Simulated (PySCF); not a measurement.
Job file and geometry (Å, from GFN2-xTB) of an NMR shielding run on `CB(C)[C@@H]([SiH3])[SiH2]B(Cl)Cl`, C₃H₁₂B₂Cl₂Si₂, GIAO PBE0/pcSseg-1 NMR shielding, non-relativistic, gas phase (PySCF 2.14.0, density-fitted response routines); density fitting, a coarse starting grid and PySCF grid level 2 are the driver's defaults:

```
$ OMP_NUM_THREADS=1 python probes_run.py task.json out

{"job": {"kind": "nmr", "xc": "PBE0", "basis": "pcSseg-1"}, "charge": 0, "multiplicity": 1}
C     -1.409803    -0.407987     1.272976
B     -0.673377    -0.598341    -0.108068
C     -0.778733    -1.978891    -0.873515
C      0.185653     0.552279    -0.727719
Si    -0.860694     2.082196    -1.182733
Si     1.654115     1.007768     0.418311
B      2.483723    -0.725271     0.924493
Cl     3.439850    -1.631821    -0.187258
Cl     2.147462    -1.486698     2.430742
H     -2.482878    -0.567936     1.170566
H     -1.068704    -1.152836     1.992228
H     -1.264254     0.571640     1.721738
H      0.211112    -2.416971    -1.009314
H     -1.397582    -2.720853    -0.373608
H     -1.179181    -1.839322    -1.877814
H      0.644062     0.219365    -1.666158
H     -0.004371     3.059295    -1.860703
H     -1.462076     2.700395    -0.001259
H     -1.930917     1.671689    -2.101749
H      1.188232     1.777777     1.581593
H      2.549442     1.901468    -0.335923
```

Question: Write the output of this run.

Answer: 
```
coarse grid: 19368 points
cycle   1  E = -1669.7427804318  dE =  6.566e-01  |g| = 5.583e-01  |ddm| = 4.120e+00
cycle   2  E = -1669.7049286786  dE =  3.785e-02  |g| = 6.643e-01  |ddm| = 1.148e+00
cycle   3  E = -1669.8247172790  dE = -1.198e-01  |g| = 7.376e-02  |ddm| = 7.167e-01
cycle   4  E = -1669.8260842326  dE = -1.367e-03  |g| = 3.088e-02  |ddm| = 1.148e-01
cycle   5  E = -1669.8263316038  dE = -2.474e-04  |g| = 5.949e-03  |ddm| = 3.326e-02
cycle   6  E = -1669.8263404183  dE = -8.815e-06  |g| = 1.442e-03  |ddm| = 8.081e-03
final grid: 167848 points
cycle   7  E = -1669.8707407413  dE = -4.535e-05  |g| = 8.344e-03  |ddm| = 3.024e-02
cycle   8  E = -1669.8707340319  dE =  6.709e-06  |g| = 9.363e-03  |ddm| = 1.681e-02
cycle   9  E = -1669.8707573999  dE = -2.337e-05  |g| = 9.858e-04  |ddm| = 1.012e-02
cycle  10  E = -1669.8707576079  dE = -2.080e-07  |g| = 3.301e-04  |ddm| = 1.412e-03
cycle  11  E = -1669.8707576365  dE = -2.863e-08  |g| = 4.414e-05  |ddm| = 3.561e-04
cycle  12  E = -1669.8707576370  dE = -4.675e-10  |g| = 1.681e-05  |ddm| = 7.390e-05
converged SCF energy = -1669.8707576370

GIAO shielding tensors (ppm)
atom      isotropic    diamagn.    paramagn.     s11        s22        s33       span
  0 C      172.539     253.775     -81.237    149.278    183.605    184.733     35.455
  1 B       14.579     190.061    -175.483    -41.843    -36.367    121.945    163.788
  2 C      171.215     253.194     -81.979    153.902    172.224    187.519     33.617
  3 C      170.193     262.148     -91.955    140.859    178.854    190.866     50.007
  4 Si     421.036     880.015    -458.978    387.244    404.257    471.608     84.364
  5 Si     420.797     880.436    -459.639    393.708    431.123    437.561     43.853
  6 B       26.215     197.141    -170.925    -43.612     24.061     98.196    141.808
  7 Cl     569.486    1148.505    -579.018    198.471    603.777    906.211    707.740
  8 Cl     550.318    1148.848    -598.530    180.503    589.350    881.099    700.596
  9 H       30.949      30.804       0.145     27.050     28.512     37.285     10.235
 10 H       30.828      31.678      -0.850     27.286     29.453     35.745      8.459
 11 H       30.560      33.263      -2.703     27.158     30.984     33.537      6.379
 12 H       31.060      32.142      -1.082     27.210     30.197     35.774      8.564
 13 H       30.760      31.288      -0.528     27.103     29.160     36.017      8.914
 14 H       30.795      31.272      -0.477     26.700     29.227     36.460      9.760
 15 H       30.697      35.494      -4.797     27.477     29.251     35.362      7.885
 16 H       27.601      29.040      -1.438     23.969     25.603     33.233      9.264
 17 H       27.606      29.458      -1.851     23.898     26.606     32.316      8.418
 18 H       27.697      29.180      -1.483     23.606     25.750     33.735     10.128
 19 H       27.591      29.871      -2.280     25.027     25.988     31.757      6.730
 20 H       27.586      29.489      -1.903     24.383     25.752     32.623      8.240
```

Size and cost of the density-fitted run: 241 basis functions, 110 s wall time on 1 thread of an Arm Neoverse N1, shared host; peak memory 1.1 GiB.
